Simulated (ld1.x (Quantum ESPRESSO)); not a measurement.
**Before and after: PAW potential for Rn**

Rn, PAW, made with ld1.x (Quantum ESPRESSO) 7.5 (PW91, non-relativistic). Core [Xe] 4f14, reference 5d10 6s2 6p4 (charge +2). Waves: 6s (bound): rcut 1.55, rcutus 1.95 bohr; 6s channel at -0.35 Ry: rcut 1.55, rcutus 1.95 bohr; 6p (bound): rcut 1.60, rcutus 2.10 bohr; 6p channel at 3.35 Ry: rcut 1.60, rcutus 2.10 bohr; 5d (bound): rcut 1.35, rcutus 1.50 bohr; 5d channel at -4.9 Ry: rcut 1.35, rcutus 1.50 bohr. Local part: all-electron potential smoothed inside 1.25 bohr (lloc = -1). Core correction: Bessel-smoothed model core, default radius (core density twice the valence density). Augmentation charge: PSQ, inside the norm-conserving radii.

Change: local potential all-electron potential smoothed inside 1.56 bohr (lloc = -1).

Cutoffs: the cutoffs (Ry, on a coarse ladder) from which the occupation-weighted sum of valence levels, in a spherical-Bessel basis at the reference potential, stays within 10 and 1 mRy of its value at 400 Ry; they do not see the model core or the augmentation charge, which bear on the density cutoff. Errors are all-electron minus pseudo energies relative to the spin-unpolarised reference configuration.

Task: What does the change do?

Result: The potential gets neither clearly harder nor softer (70 Ry and 120 Ry → 70 Ry and 120 Ry); the bound ghosts move from p, s to s; of the 7 tests that both files solve, the error grows in 5 and shrinks in 0 by more than 15 % and 0.3 meV (median size 0.4 → 1.9 meV); the range in which the p phases agree narrows (upper end at the end of the scan → 1.3). A state that the projectors do not describe sees the local part alone, so a deeper or shallower local part can create or remove a ghost.

```csv
quantity,base,changed
"cutoff, loose",70 Ry,70 Ry
"cutoff, tight",120 Ry,120 Ry
loose cutoff by channel (10 mRy a level),"s 10 Ry, p 6 Ry, d 45 Ry","s 8 Ry, p 6 Ry, d 45 Ry"
bound ghosts,"s, p",s
"error for 5d10 6s2 6p6, meV [ΔE -32.14 eV]",+1.1,+3.2
"error for 5d10 6s2 6p5, meV [ΔE -20.30 eV]",+0.1,+1.0
"error for 5d10 6s2 6p3, meV [ΔE 29.39 eV]",-0.2,+1.2
"error for 5d10 6s2 6p2, meV [ΔE 68.42 eV]",-3.9,+4.1
"error for 5d10 6s2 6p5.5, meV [ΔE -27.23 eV]",+0.4,+1.9
"error for 5d9 6s2 6p6, meV [ΔE 26.94 eV]",-61,-60
"error for 5d10 6s1 6p6, meV [ΔE -10.78 eV]",0.0,+0.4
s: phases at 2.29 bohr within 0.05 rad from the reference energy up to (Ry; the scan ends near 5),3.8,4.2
p: phases at 2.29 bohr within 0.05 rad from the reference energy up to (Ry; the scan ends near 5),to the end of the scan,1.3
d: phases at 2.29 bohr within 0.05 rad from the reference energy up to (Ry; the scan ends near 5),to the end of the scan,to the end of the scan
lowest overlap eigenvalue by channel,"s 0.29, p 0.52, d 0.90","s 0.39, p 0.58, d 0.87"
```

 A true bound ghost makes a file unfit for plane-wave use even where its test errors are small: the radial tests pick states by their node count and pass the ghost by.

Cost: two timed runs behind this needed 1.5 s of wall time each, on one thread (processor not recorded).
